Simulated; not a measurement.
Consider the formal exchange of groups at a C–B bond: `N=CBO` + `FCF` → `N=CC(F)F` + `BO`.

Program: an electronic-structure code. Geometries: PBE0-D4/def2-TZVP. ΔE: electronic, gas phase. CCSD(T)/CBS adds triple-zeta CCSD(T) − MP2 to the extrapolated MP2 energy (def2 sets, frozen cores). This one scheme is used for every species. Functionals use def2-TZVPP. B3LYP here is the variant with VWN-RPA as its local correlation; programs differ in this. One conformer a species, not always the lowest.

Q: Is it downhill or uphill in electronic energy at CCSD(T)/CBS, and by how much? (Estimate.)

A: The calculation gave: Uphill: ΔE = +8.1 kcal/mol.

Q: What do these levels give: B3LYP-D4, r2SCAN0-D4, ωB97M-V, BLYP, r2SCAN, B3LYP, r2SCANh, BHLYP, HF/def2-SVP, CCSD/def2-TZVPP, CCSD(T)/def2-TZVPP, MP2/CBS(def2)? (An estimate is asked.)

A: Computed: B3LYP-D4 7.8, r2SCAN0-D4 7.7, ωB97M-V 7.4, BLYP 7.7, r2SCAN 7.7, B3LYP 7.7, r2SCANh 7.7, BHLYP 7.4, HF/def2-SVP 6.6, CCSD/def2-TZVPP 7.6, CCSD(T)/def2-TZVPP 7.9, MP2/CBS(def2) 8.3 kcal/mol.

Largest T1 diagnostic among the species: 0.014.

At CCSD(T), def2-SVP lies −0.9 kcal/mol from the extrapolated value and def2-TZVPP −0.2 kcal/mol. In def2-TZVPP, CCSD(T) changes the Hartree–Fock value by +1.8 kcal/mol (the triples alone add +0.2 kcal/mol) and MP2 changes it by +2.0 kcal/mol.

Wall-clock times of runs on species here (5 to 8 atoms): CCSD(T)/def2-SVP single point (4 runs), 0.3 to 3.9 s each; PBE0-D4/def2-TZVP vibrational analysis (4 runs), 7 to 95 s each. They ran on 2 threads of Arm Neoverse V1 or Arm Neoverse V2 (where recorded). Some hosts were shared with other jobs. The program was a development build.
